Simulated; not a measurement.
Lv9+, 107 electrons, occupied as [Rn] 5f13 6d8 (not the ground configuration).

Method: scalar-relativistic Kohn-Sham, PBEsol, spin-polarised, spherical densities, finite nucleus; open shells are filled with parallel spins first (spin-orbit coupling, left out, can overturn this in heavy ions); Fermi nuclear charge, rms radius 6.12 fm (estimated from 0.836 A^(1/3) + 0.57 fm); computed with a radial shooting solver on a logarithmic mesh with Libxc functionals.

Energy parts (Ry):
total: -103218.1736
kinetic: 141320.2337
electron-nucleus: -278245.4389
Hartree: 35136.0526
exchange-correlation: -1429.0211

Orbitals (lengths in bohr, moments of r in powers of bohr):
1s up: occ. 1; eigenvalue (Ry) -15586.61; <r^2> 0.0001234; <1/r> 206.3
1s down: occ. 1; eigenvalue (Ry) -15586.61; <r^2> 0.0001234; <1/r> 206.3
2s up: occ. 1; eigenvalue (Ry) -3240.262; <r^2> 0.001785; <1/r> 48.65
2s down: occ. 1; eigenvalue (Ry) -3240.251; <r^2> 0.001785; <1/r> 48.65
2p up: occ. 3; eigenvalue (Ry) -2370.229; <r^2> 0.001944; <1/r> 32.96
2p down: occ. 3; eigenvalue (Ry) -2370.218; <r^2> 0.001944; <1/r> 32.96
3s up: occ. 1; eigenvalue (Ry) -884.0513; <r^2> 0.01172; <1/r> 17.12
3s down: occ. 1; eigenvalue (Ry) -884.0235; <r^2> 0.01172; <1/r> 17.12
3p up: occ. 3; eigenvalue (Ry) -653.1783; <r^2> 0.01456; <1/r> 12.93
3p down: occ. 3; eigenvalue (Ry) -653.1471; <r^2> 0.01456; <1/r> 12.93
3d up: occ. 5; eigenvalue (Ry) -523.4943; <r^2> 0.01255; <1/r> 11.54
3d down: occ. 5; eigenvalue (Ry) -523.4645; <r^2> 0.01255; <1/r> 11.54
4s up: occ. 1; eigenvalue (Ry) -264.7856; <r^2> 0.05226; <1/r> 7.455
4s down: occ. 1; eigenvalue (Ry) -264.7597; <r^2> 0.05226; <1/r> 7.455
4p up: occ. 3; eigenvalue (Ry) -190.1960; <r^2> 0.06800; <1/r> 5.903
4p down: occ. 3; eigenvalue (Ry) -190.1741; <r^2> 0.06799; <1/r> 5.903
4d up: occ. 5; eigenvalue (Ry) -140.9557; <r^2> 0.07351; <1/r> 5.256
4d down: occ. 5; eigenvalue (Ry) -140.9306; <r^2> 0.07350; <1/r> 5.256
4f up: occ. 7; eigenvalue (Ry) -96.65879; <r^2> 0.06577; <1/r> 4.883
4f down: occ. 7; eigenvalue (Ry) -96.62650; <r^2> 0.06576; <1/r> 4.883
5s up: occ. 1; eigenvalue (Ry) -78.89032; <r^2> 0.1983; <1/r> 3.551
5s down: occ. 1; eigenvalue (Ry) -78.81357; <r^2> 0.1983; <1/r> 3.552
5p up: occ. 3; eigenvalue (Ry) -53.73847; <r^2> 0.2710; <1/r> 2.852
5p down: occ. 3; eigenvalue (Ry) -53.65140; <r^2> 0.2710; <1/r> 2.852
5d up: occ. 5; eigenvalue (Ry) -35.46485; <r^2> 0.3425; <1/r> 2.448
5d down: occ. 5; eigenvalue (Ry) -35.37513; <r^2> 0.3423; <1/r> 2.448
5f up: occ. 7; eigenvalue (Ry) -18.89025; <r^2> 0.4580; <1/r> 2.047
5f down: occ. 6; eigenvalue (Ry) -18.79535; <r^2> 0.4572; <1/r> 2.048
6s up: occ. 1; eigenvalue (Ry) -23.40404; <r^2> 0.7657; <1/r> 1.675
6s down: occ. 1; eigenvalue (Ry) -23.29903; <r^2> 0.7642; <1/r> 1.678
6p up: occ. 3; eigenvalue (Ry) -16.00189; <r^2> 1.147; <1/r> 1.310
6p down: occ. 3; eigenvalue (Ry) -15.87380; <r^2> 1.145; <1/r> 1.312
6d up: occ. 5; eigenvalue (Ry) -10.50270; <r^2> 1.748; <1/r> 1.035
6d down: occ. 3; eigenvalue (Ry) -10.36715; <r^2> 1.754; <1/r> 1.034

The highest occupied level is 6d down at -141.05 eV. The density falls to 0.001 e/bohr^3 at r = 2.69 bohr. Spin moment in Bohr magnetons: 3. The spin density at the nucleus is -165.30 e/bohr^3 (1s -2.18, 2s -23.23, 3s -26.41, 4s 38.52, 5s -71.02, 6s -80.98). Summed over all electrons, <r^2> = 36.23 bohr^2, which gives a Langevin (diamagnetic) susceptibility term of -28.7 x 10^-6 cm^3/mol.

Cost: the run behind this took 0.39 s of wall time on one thread (processor not recorded).
